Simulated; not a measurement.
Species: Pd. Configuration: [Ar] 3d10 4s1 4p6 4d10 5s1 (not the ground configuration).

All-electron calculation, scalar-relativistic Kohn-Sham, r2SCAN, spin-polarised, spherical densities, finite nucleus; open shells are filled with parallel spins first (spin-orbit coupling, left out, can overturn this in heavy ions); meta-GGA in the generalised Kohn-Sham scheme; Fermi nuclear charge, rms radius 4.5318 fm. Program: a radial shooting solver on a logarithmic mesh with Libxc functionals.

Energy parts (hartree):
total: -5043.35165
kinetic: 5231.08913
electron-nucleus: -12178.55610
Hartree: 2048.13606
exchange-correlation: -144.02074

Orbitals (lengths in bohr, moments of r in powers of bohr; r(max) is where P^2 peaks; r(90%) holds 90 % of the orbital's charge):
| orbital | occ. | eigenvalue (hartree) | <r^4> | r(90%) | <1/r> | r(max) |
|---|---|---|---|---|---|---|
| 1s up | 1 | -890.1583 | 4.892e-06 | 0.0571 | 48.23 | 0.02066 |
| 1s down | 1 | -890.1469 | 4.892e-06 | 0.0571 | 48.23 | 0.02066 |
| 2s up | 1 | -130.6842 | 0.0008752 | 0.214 | 10.96 | 0.1167 |
| 2s down | 1 | -130.6763 | 0.0008751 | 0.214 | 10.96 | 0.1167 |
| 2p up | 3 | -117.0911 | 0.0006284 | 0.196 | 10.58 | 0.09341 |
| 2p down | 3 | -117.0819 | 0.0006284 | 0.196 | 10.58 | 0.09342 |
| 3s up | 1 | -23.98005 | 0.04120 | 0.557 | 3.841 | 0.3412 |
| 3s down | 1 | -23.96797 | 0.04112 | 0.557 | 3.839 | 0.3413 |
| 3p up | 3 | -19.47405 | 0.04445 | 0.569 | 3.652 | 0.3346 |
| 3p down | 3 | -19.46058 | 0.04432 | 0.569 | 3.652 | 0.3347 |
| 3d up | 5 | -12.33424 | 0.04384 | 0.566 | 3.418 | 0.2830 |
| 3d down | 5 | -12.31901 | 0.04361 | 0.566 | 3.419 | 0.2830 |
| 4s up | 1 | -3.44333 | 1.527 | 1.37 | 1.457 | 0.8501 |
| 4s down | 0 | -3.36655 | 1.562 | 1.38 | 1.448 | 0.8528 |
| 4p up | 3 | -2.14250 | 2.380 | 1.53 | 1.309 | 0.9059 |
| 4p down | 3 | -2.07806 | 2.443 | 1.54 | 1.299 | 0.9102 |
| 4d up | 5 | -0.30184 | 15.22 | 2.34 | 0.9473 | 1.069 |
| 4d down | 5 | -0.25941 | 15.34 | 2.36 | 0.9363 | 1.080 |
| 5s up | 1 | -0.17946 | 230.3 | 4.82 | 0.4023 | 2.575 |
| 5s down | 0 | -0.12704 | 274.5 | 4.99 | 0.3994 | 2.554 |

The highest occupied level is 5s up at -4.883 eV. The configuration is held as typed, so some empty levels lie below it. Summed over all electrons, <r^2> = 49.06 bohr^2, which gives a Langevin (diamagnetic) susceptibility term of -38.9 x 10^-6 cm^3/mol. Spin moment in Bohr magnetons: 2. The density falls to 0.001 e/bohr^3 at r = 4.29 bohr. The spin density at the nucleus is 247.6 e/bohr^3 (1s 1.9, 2s 0.8, 3s 1.0, 4s 228.1, 5s 15.8).

The run behind this took 0.27 s (wall time) on one thread (processor not recorded).
